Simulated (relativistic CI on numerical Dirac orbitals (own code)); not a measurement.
## Slater and spin-orbit integrals, Po XXXVII

These numbers are calculated, not measured: Dirac-Coulomb-Breit CI, separate exchange-only KLI orbitals for each configuration, QED by a radiative potential, unscaled Slater integrals (own radial code, finite nucleus).

Slater integrals F^k, G^k are unscaled and averaged over j, outside the closed core [Ar] 3d10; ζ comes from projecting the Hamiltonian with its Breit term on Σ l·s of the shell.

- 4s²4p⁶4d¹⁰4f²: F^2(4f,4f) = 302130, F^4(4f,4f) = 197670, F^6(4f,4f) = 144800, ζ(4f) = 19368 cm⁻¹; <r>(4f) = 0.3501, <r^2>(4f) = 0.1396 (bohr units).
- 4s²4p⁶4d⁹4f³: ζ(4d) = 102380, F^2(4f,4f) = 301630, F^4(4f,4f) = 197330, F^6(4f,4f) = 144540, F^2(4d,4f) = 270880, F^4(4d,4f) = 176190, G^1(4d,4f) = 280280, G^3(4d,4f) = 192600, G^5(4d,4f) = 141310, ζ(4f) = 19208 cm⁻¹; <r>(4d) = 0.3718, <r^2>(4d) = 0.1582, <r>(4f) = 0.3506, <r^2>(4f) = 0.14 (bohr units).
- 4s²4p⁶4d¹⁰4f5s: ζ(4f) = 19751, G^3(4f,5s) = 39054 cm⁻¹; <r>(4f) = 0.3476, <r^2>(4f) = 0.1376, <r>(5s) = 0.6312, <r^2>(5s) = 0.4445 (bohr units).

Averages of the first 10 configurations, taken without configuration mixing, which lowers the lowest level and can move excited configurations by several eV; other configurations of the list can lie among them:

```
 Configuration  Parity  States  Average energy above the lowest level (eV)
 4s²4p⁶4d¹⁰4f²    even      91                                        13.3
  4s²4p⁶4d⁹4f³     odd    3640                                       290.1
4s²4p⁶4d¹⁰4f5s     odd      28                                       285.6
 4s²4p⁵4d¹⁰4f³    even    2184                                       587.2
4s²4p⁶4d¹⁰4f5p    even      84                                       385.2
 4s²4p⁶4d¹⁰5s²    even       1                                       571.7
4s²4p⁶4d¹⁰5s5p     odd      12                                       667.8
  4s4p⁶4d¹⁰4f³     odd     728                                       832.2
4s²4p⁶4d¹⁰4f5d     odd     140                                       506.9
4s²4p⁶4d⁹4f²5s    even    1820                                       559.4
```

The calculation behind this took 2.6 s of wall time on one thread (processor not recorded).
